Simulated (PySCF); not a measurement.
The vertical singlet excitations below were computed for one of the candidates. Computed with TDDFT CAM-B3LYP/def2-SVPD, vertical, gas phase, core orbitals frozen in the response in PySCF. Geometries: GFN2-xTB, one conformer each.

| state | E (eV) | f |
| --- | --- | --- |
| S1 | 4.41 | 0.054 |
| S2 | 5.60 | 0.0001 |
| S3 | 6.15 | 0.010 |
| S4 | 6.52 | 0.0007 |
| S5 | 6.71 | 0.037 |
| S6 | 6.94 | 0.092 |
| S7 | 7.17 | 0.0055 |
| S8 | 7.47 | 0.078 |

Problem. Which structure fits?
A. `C=CC#C[SiH2]C`
B. `COCS[SiH2]S[SiH3]`
C. `C[SiH]1C=CC=C1`

Solution. C. Its S1, at 4.41 eV, is the lowest among the candidates; the nearest of the others has S1 at 5.16 eV. S1 is HOMO→LUMO (98%). Löwdin shares by element: HOMO carbon 88% or more; LUMO carbon 72% or more (atoms not listed hold the other 28%). At the same level the other candidates give, for their lowest levels:
- `C=CC#C[SiH2]C`: 5.16 eV (f 0.000); 5.36 eV (f 0.315); 5.79 eV (f 0.001); 6.89 eV (f 0.001); 7.27 eV (f 0.736); T1 3.37 eV; HOMO -8.32, LUMO -0.09 eV
- `COCS[SiH2]S[SiH3]`: 5.52 eV (f 0.003); 5.76 eV (f 0.008); 6.07 eV (f 0.010); 6.17 eV (f 0.011); 6.70 eV (f 0.002); T1 5.15 eV; HOMO -8.43, LUMO 0.47 eV
Triplets come from the Tamm–Dancoff approximation.

Run times: 3 timed runs behind this (TDDFT CAM-B3LYP/def2-SVPD; inputs of 14 to 17 atoms) took 45 s to 2.5 min of wall time each, on one thread of Arm Neoverse N1 or Intel Xeon at 2.5 GHz (where recorded). Some hosts were shared with other jobs, which can slow a run.
